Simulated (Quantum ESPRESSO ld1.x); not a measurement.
All-electron atom: Md XCVIII in [He] 2s2.

Method: Dirac Kohn-Sham, relativistic LDA (MacDonald-Vosko exchange, VWN5 correlation), spin-unpolarised, spherical densities, point nucleus; computed with ld1.x of Quantum ESPRESSO 7.5.

Energy parts (eV):
part                    energy
total                  -410218
kinetic                 611506
electron-nucleus      -1029177
Hartree                   8681
exchange-correlation     -1228

Orbitals (lengths in bohr, moments of r in powers of bohr):
1s1/2: occ. 2; eigenvalue (eV) -159904.650; <1/r> 147.6
2s1/2: occ. 2; eigenvalue (eV) -40850.801; <1/r> 39.65

The highest occupied level is 2s1/2 at -40851 eV. Summed over all electrons, <r^2> = 0.005786 bohr^2, which gives a Langevin (diamagnetic) susceptibility term of -0.00458 x 10^-6 cm^3/mol. The density falls to 0.001 e/bohr^3 at r = 0.20 bohr. For comparison, the ionisation energy in NIST's Atomic Spectra Database is 41000 eV (theoretical). In exact Kohn-Sham theory the highest level is minus the ionisation energy, but local and semilocal functionals leave it too shallow, through self-interaction and a potential that decays too fast; potentials with the right tail come closer.

Timing: the calculation behind this took 0.54 s of wall time on one thread of Intel Xeon at 2.6 GHz. The host was shared with other jobs, which can slow a run.
